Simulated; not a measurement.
Compare A (`CO[SiH](Cl)Cl`) with its isomer B (`O[SiH](Cl)CCl`).

Isolated molecules relaxed with PBE0-D4/def2-TZVP; ΔE leaves out vibrations. CBS: MP2 limit from def2 TZ/QZ plus the TZ coupled-cluster correction, frozen cores. Functionals use def2-TZVPP. B3LYP here is the variant with VWN-RPA as its local correlation; programs differ in this. One conformer a species, not always the lowest.

Q: Which is lower in electronic energy at CCSD(T)/CBS, and by how much? (An estimate is asked.)

A: The calculation gave: A, by 18.6 kcal/mol.

Q: Give E(B) − E(A) in kcal/mol with PBE-D4, CCSD(T)/def2-TZVPP, B2PLYP, B3LYP, CCSD/def2-TZVPP, ωB97M-V, r2SCAN-D4. (Best estimate.)

A: The calculation gave: PBE-D4 18.0, CCSD(T)/def2-TZVPP 18.9, B2PLYP 19.8, B3LYP 20.0, CCSD/def2-TZVPP 19.4, ωB97M-V 19.1, r2SCAN-D4 19.5. None reverses the order clearly.

Largest T1 diagnostic: 0.010.

In def2-TZVPP, CCSD(T) changes the Hartree–Fock value by −4.0 kcal/mol (the triples alone add −0.5 kcal/mol) and MP2 changes it by −3.9 kcal/mol.

Wall times of runs on species here (9 atoms): PBE-D4/def2-TZVPP single point (2 runs), 2.5 to 3.9 s each; CCSD(T)/def2-TZVPP single point (2 runs), 2.1 to 3.4 min each. They ran on 4 threads of Arm Neoverse N1 or Arm Neoverse V1. The hosts were shared with other jobs. The program was a development build.
